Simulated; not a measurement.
All-electron atom: Ru III in [Kr] 4d6.

All-electron calculation, scalar-relativistic Kohn-Sham, r2SCAN, spin-polarised, spherical densities, finite nucleus; open shells are filled with parallel spins first (spin-orbit coupling, left out, can overturn this in heavy ions); meta-GGA in the generalised Kohn-Sham scheme; Fermi nuclear charge, rms radius 4.4809 fm. Program: a radial shooting solver on a logarithmic mesh with Libxc functionals.

Energy parts (hartree):
part                        energy
total                  -4530.51529
kinetic                 4685.11201
electron-nucleus      -10898.29666
Hartree                 1816.12123
exchange-correlation    -133.45186

Orbitals (lengths in bohr, moments of r in powers of bohr; <r^-3> diverges for s and p1/2; r(90%) holds 90 % of the orbital's charge):
| orbital | occ. | eigenvalue (hartree) | <r^2> | r(90%) | <r^-3> |
|---|---|---|---|---|---|
| 1s down | 1 | -808.6014 | 0.001510 | 0.0599 | - |
| 1s up | 1 | -808.6004 | 0.001510 | 0.0599 | - |
| 2s up | 1 | -117.3795 | 0.02499 | 0.225 | - |
| 2s down | 1 | -117.3480 | 0.02499 | 0.225 | - |
| 2p up | 3 | -105.1019 | 0.01970 | 0.207 | 3000 |
| 2p down | 3 | -105.0789 | 0.01969 | 0.207 | 3001 |
| 3s up | 1 | -21.48141 | 0.1847 | 0.592 | - |
| 3s down | 1 | -21.47302 | 0.1847 | 0.592 | - |
| 3p up | 3 | -17.41277 | 0.1882 | 0.606 | 516.8 |
| 3p down | 3 | -17.40108 | 0.1882 | 0.606 | 516.0 |
| 3d up | 5 | -10.88829 | 0.1767 | 0.611 | 69.30 |
| 3d down | 5 | -10.86400 | 0.1766 | 0.610 | 69.21 |
| 4s up | 1 | -3.67523 | 1.184 | 1.49 | - |
| 4s down | 1 | -3.54496 | 1.171 | 1.48 | - |
| 4p up | 3 | -2.54583 | 1.449 | 1.66 | 77.12 |
| 4p down | 3 | -2.40469 | 1.435 | 1.66 | 79.00 |
| 4d up | 5 | -0.94259 | 2.680 | 2.35 | 6.163 |
| 4d down | 1 | -0.79699 | 2.861 | 2.45 | 6.087 |

The highest occupied level is 4d down at -21.687 eV. The spin density at the nucleus is -4.112 e/bohr^3 (1s 0.017, 2s -1.721, 3s 1.499, 4s -3.907). For comparison, the ionisation energy in NIST's Atomic Spectra Database is 28.470 eV (semi-empirical). In exact Kohn-Sham theory the highest level is minus the ionisation energy, but local and semilocal functionals leave it too shallow, through self-interaction and a potential that decays too fast; potentials with the right tail come closer. Spin moment in Bohr magnetons: 4.

Timing: the calculation behind this took 0.2 s (wall time) on one thread (processor not recorded).
